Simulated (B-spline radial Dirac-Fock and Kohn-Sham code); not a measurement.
## Ionisation of each subshell: Rn³³⁺

System: Rn³³⁺, [Kr] 4d10 4f7; nuclear rms radius 5.6915 fm (A = 222).

These are calculated numbers from an atomic code on a B-spline grid; the model is Dirac-Fock (average of configuration) total-energy differences with a finite nucleus, the Breit interaction including its frequency dependence, and self-energy and vacuum-polarisation corrections. Correlation and solid-state effects are left out. Energies are counted from the vacuum level.

All terms are in eV, carry their sign (relaxation lowers the binding energy) and add up to the binding energy; ⟨r⟩ is the mean radius of the orbital in the initial state.

| subshell | −ε (Koopmans) | relaxation | Breit | QED | binding energy | ⟨r⟩ (bohr) |
| --- | --- | --- | --- | --- | --- | --- |
| K (1s) | 100256.3 | -77.71 | -380.13 | -201.84 | 99596.6 | 0.015 |
| L1 (2s) | 19369.8 | -38.79 | -46.07 | -32.03 | 19252.9 | 0.062 |
| L2 (2p1/2) | 18650.6 | -44.01 | -75.91 | -1.58 | 18529.1 | 0.051 |
| L3 (2p3/2) | 15895.5 | -39.23 | -42.87 | -3.88 | 15809.5 | 0.060 |
| M1 (3s) | 5694.2 | -15.21 | -9.29 | -7.59 | 5662.1 | 0.162 |
| M2 (3p1/2) | 5371.0 | -16.43 | -15.43 | -0.61 | 5338.6 | 0.153 |
| M3 (3p3/2) | 4736.3 | -14.30 | -8.28 | -1.05 | 4712.6 | 0.169 |
| M4 (3d3/2) | 4219.6 | -17.15 | -7.00 | 0.52 | 4195.9 | 0.147 |
| M5 (3d5/2) | 4087.8 | -16.39 | -4.72 | 0.18 | 4066.9 | 0.152 |
| N1 (4s) | 2194.6 | -3.05 | -2.53 | -2.13 | 2186.9 | 0.345 |
| N2 (4p1/2) | 2049.9 | -3.18 | -4.09 | -0.16 | 2042.4 | 0.344 |
| N3 (4p3/2) | 1873.2 | -2.55 | -2.10 | -0.29 | 1868.3 | 0.372 |
| N4 (4d3/2) | 1638.3 | -2.79 | -1.60 | 0.13 | 1634.0 | 0.366 |
| N5 (4d5/2) | 1603.6 | -2.57 | -1.00 | 0.04 | 1600.0 | 0.375 |
| N6,7 (4f) | 1312.8 | -3.05 | -0.18 | 0.09 | 1309.7 | 0.357 |

For the deepest level, K (1s), the Breit terms make up -0.382 % of the binding energy, QED -0.203 % and orbital relaxation -0.078 %.

Going to the tabulated ground configuration of the next ion removes an electron from N6,7 (4f), computed at 1309.7 eV. NIST lists 1310 ± 70 eV as the ionisation energy of this species (theoretical), +0.30 eV from the computed value, within the stated uncertainty.
